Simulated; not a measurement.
The same ligand exchange along the group B, Ga, In.

Computed with an electronic-structure code on PBE0-D4/def2-TZVP structures; ΔE is electronic, products minus reactants. CCSD(T)/CBS adds triple-zeta CCSD(T) − MP2 to the extrapolated MP2 energy (def2 sets, frozen cores). This one scheme is used for every species. def2 core potentials past Kr. For Ga, In outer-core shells are correlated without core-valence functions, which leaves a few kJ/mol of doubt a bond. Scalar relativity is left out up to krypton. One conformer a species, not always the lowest.

Q: Order these by ΔE at CCSD(T)/CBS, lowest first. (Estimate.)
A. `COB(S)OC` + H₂S → `COB(S)S` + CH₃OH
B. `C[O][In]([SH])[O]C` + H₂S → `C[O][In]([SH])[SH]` + CH₃OH
C. `C[O][Ga]([SH])[O]C` + H₂S → `C[O][Ga]([SH])[SH]` + CH₃OH

A: B (-70.9 kJ/mol), C (-38.4 kJ/mol), A (+62.5 kJ/mol).

Largest T1 diagnostic: 0.016, for `C[O][In]([SH])[O]C`.

Wall-clock times of runs on species here: PBE0-D4/def2-TZVP vibrational analysis (4 runs), 2.9 s to 3.9 min each. They ran on 2 to 4 threads of AMD EPYC 7R13 or Arm Neoverse V1 (where recorded), plus one NVIDIA H100 GPU for one of the runs. Some shared hosts and GPUs; development build.
